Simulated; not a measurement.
Program: an electronic-structure code.

Input file:

```yaml
crystal:
  periodic: [false, false, false]
  atoms:
    - { symbol: C, position_ang: [0.005371, 0.146195, -1.452843] }
    - { symbol: H, position_ang: [1.034882, -0.007786, -1.105588] }
    - { symbol: H, position_ang: [0.009307, 0.254742, -2.544399] }
    - { symbol: H, position_ang: [-0.408072, 1.058465, -1.004742] }
    - { symbol: H, position_ang: [-0.614217, -0.718329, -1.182886] }
    - { symbol: F, position_ang: [-0.677634, 0.956103, 1.936189] }
    - { symbol: B, position_ang: [-0.006846, -0.182684, 1.817027] }
    - { symbol: F, position_ang: [-0.663118, -1.331168, 1.707592] }
    - { symbol: F, position_ang: [1.320427, -0.175537, 1.82965] }
magnetization:
  spin_polarized: true
basis:
  gaussian: { orbitals: def2-mTZVP }
hamiltonian:
  xc: pbe
  dispersion: d4
md:
  timestep: 0.5
  n_steps: 25
  ensemble: nve
  temperature: 30000.0
  initial_velocities: maxwell_boltzmann
  seed: 220437
  masses: [{ species: H, mass: 10.0 }]
```

Run as:

```bash
$ dft run input.yaml --threads 2 --pin off --max-ram 3072MiB --backend cpu --events-out ev --progress --plain --runs-dir out
```

**Question.** What happens when this is run, and what is wrong with the input?

**Answer.** The starting temperature is far beyond what bonds survive. The program accepted the input, but its numbers aren't properties of this system. The run was cut off at its time limit.

```
md step     0: t =     0.00 fs  T = 30000.0 K  F+E_penalty+E_count = -9927.78280605 eV  E_kin = 27.144600 eV  conserved = -9900.63820628 eV  (28 SCF iters)
[... lines left out ...]
Error: SIGTERM received: run cancelled behind 183 evaluations of the mean field
```

Cost: the PBE-D4/def2-mTZVP dynamics run behind this (9 atoms in its input) was stopped at its time limit after 90 s of wall time on 2 threads of Arm Neoverse N1, with a peak memory of 0.17 GiB. The host was shared, and the program was a development build.
